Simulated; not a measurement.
Reactions of `CC[SiH2]O`.

Program: an electronic-structure code. Geometries: PBE0-D4/def2-TZVP. ΔE: electronic, gas phase. CCSD(T)/CBS adds triple-zeta CCSD(T) − MP2 to the extrapolated MP2 energy (def2 sets, frozen cores). This one scheme is used for every species, atoms too. Functionals use def2-TZVPP. B3LYP here is the variant with VWN-RPA as its local correlation; programs differ in this. Open shells (•) are unrestricted, without spin–orbit coupling. One conformer a species, not always the lowest.

```
                                                        reaction  HF/CBS(def2) (kcal/mol)  B2PLYP (kcal/mol)  B3LYP-D4 (kcal/mol)
`CC[SiH2]O` + `C[NH][AlH][Cl]` → `C[N](C)[AlH][Cl]` + `C[SiH2]O`                      4.5                3.7                  3.5
               `CC[SiH2]O` + `CC(O)=S` → `CC(=S)O[SiH2]O` + `CC`                    -22.6              -20.1                -20.4
                           `CC[SiH2]O` + NH₃ → `CC[SiH2]N` + H₂O                     12.1               11.3                 10.9
         `CC[SiH2]O` + `C[SiH](O)O` → `C[SiH](O)O[SiH2]O` + `CC`                    -37.5              -33.6                -33.8
                             `CC[SiH2]O` + H• → `CC[SiH]O`• + H₂                     -5.7              -12.3                -14.4
         `CC[SiH2]O` + `N[SiH](N)F` → `CN[SiH](N)F` + `C[SiH2]O`                      5.8                6.3                  6.1
                        `CC[SiH2]O` + CH₃OH → `COC[SiH2]O` + CH₄                     10.3                9.0                  7.8
                      `CC[SiH2]O` + `[CH3]`• → `CC[SiH]O`• + CH₄                     -7.2              -14.9                -15.4
         `CC[SiH2]O` + `CN[SiH2]F` → `CN([SiH2]O)[SiH2]F` + `CC`                    -19.0              -18.6                -18.9
             `CC[SiH2]O` + `C[SiH2]N` → `C[SiH2]N[SiH2]O` + `CC`                    -22.5              -20.8                -20.8
```

Question: Give the CCSD(T)/CBS values in the same order. (Estimate.)

Answer: The calculation gave: 4.1, -19.8, 10.2, -32.9, -11.4, 7.1, 10.0, -14.1, -19.0, -20.5 kcal/mol.

Largest T1 diagnostic: 0.017, for `CC(O)=S`.

Wall-clock times of runs on species here (2 to 14 atoms): PBE0-D4/def2-TZVPP single point (24 runs), 0.05 to 7 s each on 2 to 4 threads, plus one NVIDIA H100 GPU for 4 of the runs; PBE0-D4/def2-TZVP vibrational analysis (21 runs), 0.15 s to 4.2 min each on 2 to 4 threads, plus one NVIDIA H100 GPU for one of the runs. They ran on various AMD EPYC, Arm Neoverse and Intel Xeon processors (where recorded). Some hosts and some GPUs were shared, and the program was a development build.
